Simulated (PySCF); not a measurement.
Species: C3H11B3.
Bonds: B1–C2, C2–B3, B3–B4, B4–C5, B4–C6. Hydrogens: H7, H8 on B1; H9, H10 on C2; H11 on B3; H12, H13, H14 on C5; H15, H16, H17 on C6.

Level of theory: PySCF 2.14.0, PBE0-D3(BJ)/def2-SVP geometry optimisation, gas phase.

Task: Give the optimised bond lengths and angles.

Result: 
| bond | length (Å) |
| --- | --- |
| B1–C2 | 1.544 |
| C2–B3 | 1.579 |
| B3–B4 | 1.677 |
| B4–C5, B4–C6 | 1.577 |
| B1–H7, B1–H8 | 1.211 |
| C2–H9 | 1.097 |
| C2–H10 | 1.112 |
| B3–H11 | 1.219 |
| C5–H12 and 5 like bonds | 1.104 |

Bonds in one row agree within 0.01 Å and their mean is given. A selection of angles:
| angle | degrees |
| --- | --- |
| C2–B1–H7 | 121.3 |
| C2–B1–H8 | 119.9 |
| H7–B1–H8 | 118.7 |
| B1–C2–B3 | 105.9 |
| B1–C2–H9 | 117.6 |
| B1–C2–H10 | 107.6 |
| B3–C2–H9 | 114.6 |
| B3–C2–H10 | 97.6 |
| H9–C2–H10 | 111.6 |
| C2–B3–B4 | 122.9 |
| C2–B3–H11 | 116.8 |
| B4–B3–H11 | 120.3 |
| B3–B4–C5 | 121.9 |
| B3–B4–C6 | 119.5 |
| C5–B4–C6 | 118.6 |
| B4–C5–H12 | 113.7 |
| B4–C5–H13 | 104.4 |
| B4–C5–H14 | 115.9 |
| H12–C5–H13 | 106.1 |
| H12–C5–H14 | 109.6 |

Dihedral angles: B1–C2–B3–B4 -130° (anticlinal); C2–B3–B4–C5 -93° (anticlinal). The mirror-image conformer, all signs reversed, is as good.

The 4 B–C bonds span 1.544 Å (B1–C2, drawn single) to 1.579 Å (C2–B3, drawn single), a spread of 0.035 Å. B4 (three-coordinate boron) is planar (angles 121.9°, 119.5° and 118.6°, sum 360.0°, 0.00 Å off the plane of its three neighbours). B3 (three-coordinate boron) is planar (angles 122.9°, 120.3° and 116.8°, sum 360.0°, 0.00 Å off the plane of its three neighbours). B1 (three-coordinate boron) is planar (angles 121.3°, 119.9° and 118.7°, sum 359.9°, 0.02 Å off the plane of its three neighbours).

Point group: C1 (no symmetry element, even within 0.4 Å). Whether it is a minimum is left open (no frequencies). One conformer, not necessarily the lowest (H–B1–C2–B3 106° and -71°, B1–C2–B3–B4 -130°).

The run took 70 s wall on an x86-64 server with one thread (shared host). This is the geometry optimisation.
